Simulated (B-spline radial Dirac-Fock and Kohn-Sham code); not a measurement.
In the model described below, an N6 (4f5/2) vacancy in the Cf⁵⁺ ion, 1s2 2s2 2p6 3s2 3p6 3d10 4s2 4p6 4d10 4f14 5s2 5p6 5d10 5f7 6s2 6p6, inside a Watson sphere of charge -5 and radius 2 Å (a model of the Madelung potential; inside it an electron's potential energy is raised by 36.0 eV), lives for 1.2 fs, which corresponds to a natural width of 0.539 eV. Out of 1000 such holes, about 0.42 decay by emitting a photon and the rest by ordinary Auger emission. The strongest X-ray line is N6-O4 at 400.7 eV, with 94 % of the radiative rate. The strongest electron group is N6-O5O6 near 356 eV, with 15 % of the non-radiative rate.

Method: independent-particle rates on relativistic LDA orbitals of the hole state (multipoles up to L = 3, Coulomb Auger matrix elements, transition energies from Dirac-Fock). Computed with a B-spline atomic structure program.
